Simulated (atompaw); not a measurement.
## Ge: PAW (atompaw) pseudisation with PBE, scalar-relativistic reference atom.

```json
{"Element": "Ge (Z = 32)", "Generator": "atompaw 4.2.0.5", "Type": "PAW", "Functional": "PBE", "Relativity": "scalar-relativistic", "Frozen core": "[Ar] 3d10", "Valence charge": "4", "Reference configuration": "4s2 4p2", "Partial waves": "4s (bound); 4s channel at -0.35 Ry; 4p (bound); 4p channel at 1.25 Ry", "Local potential": "troulliermartins scheme with l = 2 at 0.5 Ry, radius 1.55 bohr", "Core correction": "smooth core density matched at 1.70 bohr", "Augmentation charge": "sinc compensation charge, radius 1.65 bohr; PAW radius 2.00 bohr; waves and projectors: bloechl"}
```

(1) Does this generation succeed?

Results:

(1) No. atompaw 4.2.0.5 stopped with "atompaw: The overlap operator has at least one negative eigenvalue!": the overlap operator built from these waves and projectors is not positive definite.

Timing: the atompaw run behind this lasted 4.3 s of wall time on one thread (processor not recorded).
